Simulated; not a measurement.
Family: H-ended Si nanodots with Ga on the central site. Gas-phase values, no solvent. Each species was relaxed from one start; no search for lower structures was made at this level.

Method: PBE-D3(BJ)/def2-SVP.

```tsv
species	highest occupied spin orbital (eV)	vertical electron affinity (Delta-SCF) (eV)	dipole moment (D)
GaSi16H36 nanodot (central Si replaced)	-5.70	3.83	0.00
GaSi28H36 nanodot (central Si replaced)	-5.70	3.99	0.00
GaSi34H36 nanodot (central Si replaced)	-5.67	4.03	0.00
```
